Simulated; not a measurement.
System: AsH, charge 0, triplet. AsH (SMILES [AsH], triplet).
B3LYP-D3(BJ)/def2-TZVP minimum from the program:
```xyz
2

As     0.0000     0.0000    -0.0452
H      0.0000     0.0000     1.4904
```
Charge 0, spin multiplicity 3.

Wanted: atomisation energy (electronic, to ground-state atoms), in kcal/mol. Open shells are spin-unrestricted; no spin-orbit coupling. Correlated methods leave the cores frozen (noble-gas shells, and filled d and f shells in the p block). No relativity. CBS(X,Y): correlation extrapolated as X^-3, Hartree-Fock from the larger set (Q,5: extrapolated as (X+1)exp(-9√X)). A bracket is a step between two methods taken in the basis named. Where a partner has so few electrons that a lower coupled-cluster level is exact, that level stands in.

CCSD(T)/CBS(cc-pVQZ,cc-pV5Z) + [CCSDT(Q) - CCSD(T)]/cc-pV5Z + [CCSDTQ - CCSDT(Q)]/cc-pVTZ gives 66.5 kcal/mol.

How far off this value is PBE/def2-TZVPD, in which direction, and which of these levels come nearer: r2SCAN/def2-TZVPD, B3LYP/def2-TZVPD, CCSD(T)/CBS(cc-pVQZ,cc-pV5Z)?

PBE gives 68.2 kcal/mol, 1.7 kcal/mol above it. Differences of the others: r2SCAN/def2-TZVPD 2.6; B3LYP/def2-TZVPD 3.9; CCSD(T)/CBS(cc-pVQZ,cc-pV5Z) -0.1 kcal/mol. Nearer than PBE: CCSD(T)/CBS(cc-pVQZ,cc-pV5Z).
